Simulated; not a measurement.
Q: These are the eigenvalues of the occupied orbitals of an atom or ion with whole-number occupations (Ry). Calculated with a radial shooting solver on a logarithmic mesh with Libxc functionals: scalar-relativistic Kohn-Sham, exchange-only LDA, spin-unpolarised, spherical densities, point nucleus.

1s: -10237.32
2s: -1970.719
2p: -1588.187
3s: -509.5496
3p: -405.2986
3d: -325.6491
4s: -135.7739
4p: -101.8735
4d: -71.56454
4f: -40.69017
5s: -31.80531
5p: -20.94354
5d: -10.61336
6s: -5.26128
6p: -2.78359
5f: -1.30104

Which element is it, and in what charge state? The configuration may be excited.

A: Z = 99, einsteinium, charge +2: Es2+ in [Rn] 5f11. The list shows which subshells hold electrons but not how many an open one holds; the 1s level, -5118.7 hartree, gives Z - s = 101.2 by -(Z - s)^2/2, which with screening and relativity narrows Z to a few neighbours, and the depths of the outer levels then fix element, charge and occupations together.

Run time: the run behind this took 0.19 s on one thread (processor not recorded).
